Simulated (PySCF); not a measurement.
Ga(Cl)3(SH2) (Cl3GaH2S), SMILES S.[Cl][Ga]([Cl])[Cl] (of its parts, which are bonded in the computed structure), neutral, multiplicity 1. Atoms are numbered in the order given.

```xyz
7

Ga     0.2366     0.1643    -0.0135
Cl     1.4741    -0.9226    -1.3827
Cl     0.6320    -0.1017     2.0837
Cl    -0.5833     2.0492    -0.6175
S     -1.8396    -1.2270    -0.1554
H     -1.3475    -2.2416     0.5854
H     -2.4408    -0.6427     0.9016
```
Charge 0, spin multiplicity 1.

Geometry: ωB97X-D3(BJ)/def2-SVP. A frequency run showed that this geometry is not a minimum. The structure was generated by enumeration; whether it is a known compound was not checked.

Calculation: TDA-PBE0/def2-SVPD in PySCF.

Vertical excitations. Gas-phase values at a fixed geometry.

```json
[
 {"state": "S1", "energy (eV)": "6.32", "λ (nm)": "196", "f": "0.000", "main pairs": "HOMO→LUMO 95 %"},
 {"state": "S2", "energy (eV)": "6.59", "λ (nm)": "188", "f": "0.019", "main pairs": "HOMO−2→LUMO 64 %, HOMO−1→LUMO 22 %"},
 {"state": "S3", "energy (eV)": "6.61", "λ (nm)": "188", "f": "0.009", "main pairs": "HOMO−3→LUMO 71 %, HOMO−1→LUMO+1 16 %"},
 {"state": "S4", "energy (eV)": "6.70", "λ (nm)": "185", "f": "0.032", "main pairs": "HOMO−1→LUMO+1 57 %, HOMO−1→LUMO 13 %, HOMO−3→LUMO 9 %, HOMO−5→LUMO 9 %"},
 {"state": "S5", "energy (eV)": "6.70", "λ (nm)": "185", "f": "0.144", "main pairs": "HOMO−1→LUMO 58 %, HOMO−2→LUMO 18 %, HOMO−1→LUMO+1 14 %"},
 {"state": "S6", "energy (eV)": "6.77", "λ (nm)": "183", "f": "0.057", "main pairs": "HOMO−4→LUMO 82 %"},
 {"state": "S7", "energy (eV)": "6.80", "λ (nm)": "182", "f": "0.060", "main pairs": "HOMO−5→LUMO 74 %, HOMO−3→LUMO 13 %"},
 {"state": "S8", "energy (eV)": "6.95", "λ (nm)": "178", "f": "0.001", "main pairs": "HOMO→LUMO+1 98 %"},
 {"state": "S9", "energy (eV)": "7.06", "λ (nm)": "176", "f": "0.000", "main pairs": "HOMO→LUMO+2 94 %"},
 {"state": "S10", "energy (eV)": "7.09", "λ (nm)": "175", "f": "0.008", "main pairs": "HOMO−1→LUMO+2 95 %"},
 {"state": "T1", "energy (eV)": "5.99", "λ (nm)": "207", "f": "0", "main pairs": "HOMO→LUMO 91 %"},
 {"state": "T2", "energy (eV)": "6.11", "λ (nm)": "203", "f": "0", "main pairs": "HOMO−1→LUMO 82 %"},
 {"state": "T3", "energy (eV)": "6.21", "λ (nm)": "200", "f": "0", "main pairs": "HOMO−2→LUMO 86 %"},
 {"state": "T4", "energy (eV)": "6.23", "λ (nm)": "199", "f": "0", "main pairs": "HOMO−3→LUMO 86 %"}
]
```
Triplets are in the Tamm–Dancoff approximation.
